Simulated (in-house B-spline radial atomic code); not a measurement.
Atomic self-consistent-field run: the mendelevium ion Md⁺. Computed with a B-spline radial code for spherical atoms: scalar-relativistic (X2C) TPSS, spin-polarised, spherical fractional occupations, Fermi nucleus of rms radius 5.89206 fm.

Command:
```bash
python run_scf.py task.json out
```
Settings (nuclear radius in fm, mass in u):
```
Z                101
configuration    [Rn] 5f13 7s1
hamiltonian      x2c
method           tpss,tpss
spin_polarised   True
nucleus          fermi
rms_radius       5.89206
atomic_mass      258.09843
speed_of_light   137.035999084
```

Output (hartree, bohr):
```
 radial grid: 80 intervals, B-splines of order 8, outer radius 60 bohr

 iter        energy (Eh)    residual
    1      -35661.149284    1.44e-01
    2      -35661.154971    2.59e-03
    3      -35661.155025    8.95e-04
    4      -35661.155039    4.96e-04
    5      -35661.155009    9.16e-04
    6      -35661.155046    1.25e-04
    7      -35661.155047    2.35e-05
    8      -35661.155047    3.40e-06
    9      -35661.155047    1.54e-06
   10      -35661.155047    4.07e-07

 total energy                    -35661.15505
 kinetic                           46300.9001
 electron-nucleus                 -94545.2684
 Hartree                           13163.7815
 exchange-correlation               -580.5683

 orbital      occ     eigenvalue          <r>       <r^2>       <1/r>       r_max
 1s up      1.000     -5347.9159    0.0108044 0.000172355     175.222     0.00565
 1s down    1.000     -5347.9154    0.0108044 0.000172355     175.222     0.00565
 2s up      1.000     -1037.0581    0.0483523  0.00284959     42.6595     0.04127
 2s down    1.000     -1037.0578    0.0483523  0.00284959     42.6595     0.04127
 2p up      3.000      -839.2326    0.0464844  0.00267298     28.2154     0.03554
 2p down    3.000      -839.2324    0.0464843  0.00267298     28.2154     0.03554
 3s up      1.000      -269.6406     0.127261   0.0187154     14.7412      0.1186
 3s down    1.000      -269.6357      0.12726   0.0187151     14.7414      0.1186
 3p up      3.000      -215.6173     0.133056   0.0206805     10.9934      0.1228
 3p down    3.000      -215.6118     0.133054   0.0206801     10.9936      0.1228
 3d up      5.000      -171.3115     0.123011   0.0176856     9.73544      0.1015
 3d down    5.000      -171.3070     0.123009   0.0176851     9.73558      0.1015
 4s up      1.000       -72.4511     0.274565   0.0852852     6.15065      0.2633
 4s down    1.000       -72.4479     0.274571   0.0852886      6.1503      0.2633
 4p up      3.000       -54.7529     0.298218    0.101162     4.87494      0.2842
 4p down    3.000       -54.7505     0.298221    0.101163     4.87478      0.2842
 4d up      5.000       -38.0701     0.310206    0.110699     4.29149      0.2883
 4d down    5.000       -38.0672     0.310201    0.110694     4.29143      0.2883
 5s up      1.000       -16.8359     0.557758    0.348004     2.73389      0.5351
 5s down    1.000       -16.8216     0.557585    0.347792     2.73514      0.5351
 5p up      3.000       -11.1281      0.62968    0.445256     2.21342      0.5964
 5p down    3.000       -11.1092     0.629426    0.444913     2.21465      0.5962
 4f up      7.000       -21.9404     0.299864    0.104337     3.92929      0.2461
 4f down    7.000       -21.9350     0.299856    0.104327     3.92928      0.2461
 5d up      5.000        -5.4505     0.730836    0.606913     1.83095      0.6673
 5d down    5.000        -5.4271     0.730569    0.606553     1.83202      0.6669
 6s up      1.000        -2.5182      1.23514     1.70811      1.1117       1.123
 6s down    1.000        -2.4966      1.23606     1.71004     1.11009       1.124
 6p up      3.000        -1.2121      1.57404     2.80329    0.825753       1.366
 6p down    3.000        -1.1927      1.57025      2.7865    0.826759       1.367
 5f up      7.000        -0.4547      1.08628     1.47416     1.24547      0.8045
 5f down    6.000        -0.4301      1.08676     1.47423     1.24478      0.8042
 7s up      1.000        -0.3590       3.4615     13.4798    0.362919       3.007
```

Run time, properties included: 1.4 s on 1 thread of Arm Neoverse N1 (shared host).

One-electron X2C: radii and densities carry no picture-change correction, so inner-shell <1/r> comes out high (for 1s by about 2 % at Z = 33, 5 % at 54, 10 % at 75, 30 % at 118) and <r> low.
